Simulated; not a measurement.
# Nudged elastic band run: BBrClHO

input.yaml

```yaml
crystal:
  periodic: [false, false, false]
  atoms:
    - { symbol: O, position_ang: [0.909073, 0.468376, 0.433328] }
    - { symbol: B, position_ang: [-0.184821, -0.231742, 0.115347] }
    - { symbol: Cl, position_ang: [-0.844777, -1.351731, 1.284211] }
    - { symbol: Br, position_ang: [-1.031835, -0.018665, -1.604719] }
    - { symbol: H, position_ang: [1.202259, 1.060061, -0.269567] }
basis:
  gaussian: { orbitals: def2-SVP }
hamiltonian:
  xc: pbe0
neb:
  order_check: false
  images: 5
  f_tol: 0.05
  max_iterations: 60
  final_atoms:
    - { symbol: O, position_ang: [0.8305158, 0.70553828, -0.15004554] }
    - { symbol: B, position_ang: [-0.21641765, -0.12657412, -0.13864359] }
    - { symbol: Cl, position_ang: [-0.57680686, -1.13152337, 1.26713706] }
    - { symbol: Br, position_ang: [-1.32854816, -0.20991193, -1.68835498] }
    - { symbol: H, position_ang: [1.34115587, 0.68877013, 0.66850704] }
  initial_path:
    images:
      - { positions_ang: [[0.909073, 0.468376, 0.433328], [-0.184821, -0.231742, 0.115347], [-0.844777, -1.351731, 1.284211], [-1.031835, -0.018665, -1.604719], [1.202259, 1.060061, -0.269567]] }
      - { positions_ang: [[0.92234764, 0.57396402, 0.22749396], [-0.20489826, -0.1913135, 0.02131], [-0.75734584, -1.28736126, 1.29276151], [-1.14768673, -0.08624928, -1.65791713], [1.23748219, 0.91725902, 0.07495167]] }
      - { positions_ang: [[0.93562228, 0.67955204, 0.02165991], [-0.22497553, -0.15088501, -0.07272701], [-0.66991469, -1.22299152, 1.30131201], [-1.26353846, -0.15383356, -1.71111526], [1.27270539, 0.77445705, 0.41947034]] }
      - { positions_ang: [[0.94889693, 0.78514006, -0.18417413], [-0.24505279, -0.11045651, -0.16676401], [-0.58248353, -1.15862177, 1.30986252], [-1.37939018, -0.22141784, -1.76431339], [1.30792858, 0.63165507, 0.76398901]] }
      - { positions_ang: [[0.90943655, 0.75860613, -0.17279793], [-0.23550775, -0.11582905, -0.15739053], [-0.58059131, -1.14958897, 1.2956207], [-1.36244284, -0.21758254, -1.73899392], [1.31900435, 0.65069342, 0.73216169]] }
      - { positions_ang: [[0.86997617, 0.73207221, -0.16142174], [-0.2259627, -0.12120158, -0.14801706], [-0.57869908, -1.14055617, 1.28137888], [-1.3454955, -0.21374723, -1.71367445], [1.33008011, 0.66973178, 0.70033437]] }
      - { positions_ang: [[0.8305158, 0.70553828, -0.15004554], [-0.21641765, -0.12657412, -0.13864359], [-0.57680686, -1.13152337, 1.26713706], [-1.32854816, -0.20991193, -1.68835498], [1.34115587, 0.68877013, 0.66850704]] }
```

Run as:

```bash
$ dft run input.yaml --threads 1 --pin off --max-ram 2048MiB --backend cpu --events-out ev --progress --plain --runs-dir out
```

Output, in part (warnings, iteration lines, the closing report on the highest movable image, with atoms numbered from 0):

```
NEB end point (image 0): max|allowed force component| = 8.316e-3 eV/Å (the criterion of neb.relax_end_points is 1.000e-2)
NEB end point (image 6): max|allowed force component| = 1.440e-2 eV/Å (the criterion of neb.relax_end_points is 1.000e-2)
NEB iter   1: max|band force component| = 1.284e2 eV/Å  barrier→ = 23.7828 eV  barrier← = 23.7744 eV  Δτ_max = 0.2000 Å  (177 SCF iters)
NEB iter   2: max|band force component| = 6.790e1 eV/Å  barrier→ = 11.4134 eV  barrier← = 11.4050 eV  Δτ_max = 0.1994 Å  (143 SCF iters)
NEB iter   3: max|band force component| = 3.267e1 eV/Å  barrier→ = 4.8791 eV  barrier← = 4.8706 eV  Δτ_max = 0.1720 Å  (149 SCF iters)
NEB iter   4: max|band force component| = 1.523e1 eV/Å  barrier→ = 1.9479 eV  barrier← = 1.9394 eV  Δτ_max = 0.1944 Å  (151 SCF iters)
NEB iter   5: max|band force component| = 6.340e0 eV/Å  barrier→ = 0.8590 eV  barrier← = 0.8506 eV  Δτ_max = 0.1708 Å  (164 SCF iters)
NEB iter   6: max|band force component| = 2.425e0 eV/Å  barrier→ = 0.6419 eV  barrier← = 0.6335 eV  Δτ_max = 0.0538 Å  (150 SCF iters)
NEB iter   7: max|band force component| = 1.847e0 eV/Å  barrier→ = 0.5948 eV  barrier← = 0.5863 eV  Δτ_max = 0.0478 Å  (141 SCF iters)
NEB iter   8: max|band force component| = 1.354e0 eV/Å  barrier→ = 0.5559 eV  barrier← = 0.5475 eV  Δτ_max = 0.0316 Å  (149 SCF iters)
NEB iter   9: max|band force component| = 8.894e-1 eV/Å  barrier→ = 0.5498 eV  barrier← = 0.5413 eV  Δτ_max = 0.0807 Å  (145 SCF iters)
NEB iter  10: max|band force component| = 1.118e0 eV/Å  barrier→ = 0.5182 eV  barrier← = 0.5098 eV  Δτ_max = 0.0409 Å  (147 SCF iters)
NEB iter  11: max|band force component| = 8.860e-1 eV/Å  barrier→ = 0.4849 eV  barrier← = 0.4764 eV  Δτ_max = 0.0424 Å  (149 SCF iters)
NEB iter  12: max|band force component| = 5.460e-1 eV/Å  barrier→ = 0.4555 eV  barrier← = 0.4470 eV  Δτ_max = 0.0865 Å  (146 SCF iters)
NEB iter  13: max|band force component| = 4.046e-1 eV/Å  barrier→ = 0.4306 eV  barrier← = 0.4221 eV  CI = image 3  Δτ_max = 0.0489 Å  (148 SCF iters)
NEB iter  14: max|band force component| = 1.789e-1 eV/Å  barrier→ = 0.4283 eV  barrier← = 0.4198 eV  CI = image 3  Δτ_max = 0.0183 Å  (147 SCF iters)
NEB iter  15: max|band force component| = 6.197e-2 eV/Å  barrier→ = 0.4279 eV  barrier← = 0.4194 eV  CI = image 3  Δτ_max = 0.0059 Å  (146 SCF iters)
NEB iter  16: max|band force component| = 2.328e-2 eV/Å  barrier→ = 0.4277 eV  barrier← = 0.4192 eV  CI = image 3  Δτ_max = 0.0000 Å  (242 SCF iters)
Total energy: -85282.12659440 eV, -3134.0603460426 hartree
Atom 0 at     1.065895     0.273212     0.019872 Å, force    -0.010404    -0.012667    -0.001451 eV/Å
Atom 1 at    -0.166593    -0.252177    -0.055448 Å, force     0.006860     0.014738    -0.023048 eV/Å
Atom 2 at    -0.828233    -1.217145     1.257120 Å, force    -0.006294    -0.010961     0.013503 eV/Å
Atom 3 at    -1.233195    -0.028869    -1.640723 Å, force     0.004418    -0.002168     0.007419 eV/Å
Atom 4 at     1.212025     1.151278     0.377779 Å, force     0.005419     0.011059     0.003577 eV/Å
Dipole moment:     0.179365     0.372030     0.171500 e Å
```

The run converged. A vibrational analysis at the climbing image gives one clearly imaginary mode, 614i cm⁻¹: a first-order saddle point.

Final band (atoms are numbered from 1 in the order of the input):

```
image  path coordinate (Å)  energy (eV)  dihedral H5–O1–B2–Br4 (°)
    0                 0.00         0.00                          0
    1                 0.30         0.10                         26
    2                 0.59         0.32                         58
    3                 0.89         0.43                         92
    4                 1.19         0.32                        123
    5                 1.48         0.11                        153
    6                 1.78         0.01                       -180
```

The run took 3.1 min on 1 CPU thread of a shared host.
